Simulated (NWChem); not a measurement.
Al2H6; SMILES of its parts [AlH3].[AlH3]

```xyz
8

Al     0.0000     1.3158     0.0000
Al     0.0000    -1.3158     0.0000
H      0.0000     0.0000     1.1491
H      1.4223     2.0025     0.0000
H     -1.4223     2.0025     0.0000
H      0.0000     0.0000    -1.1491
H      1.4223    -2.0025     0.0000
H     -1.4223    -2.0025     0.0000
```
Atoms are numbered in this order, from 1.

Results from NWChem. The geometry was optimised at B3LYP/6-31G* (spherical d). Ions are spin-unrestricted doublets at the neutral geometry; other ion states weren't tried. Functional: LC-ωPBE (HJS hole) with def2-SVP; the question gives the range parameter ω in 1/bohr.

Problem. Estimate the computed values for range parameter (1/bohr) 0.40. Quantities: vertical ionisation energy, ΔSCF (eV); −ε(HOMO) (eV).

Solution. The vertical ionisation energy, ΔSCF (eV) comes out as 11.53. The −ε(HOMO) (eV) is 11.46.
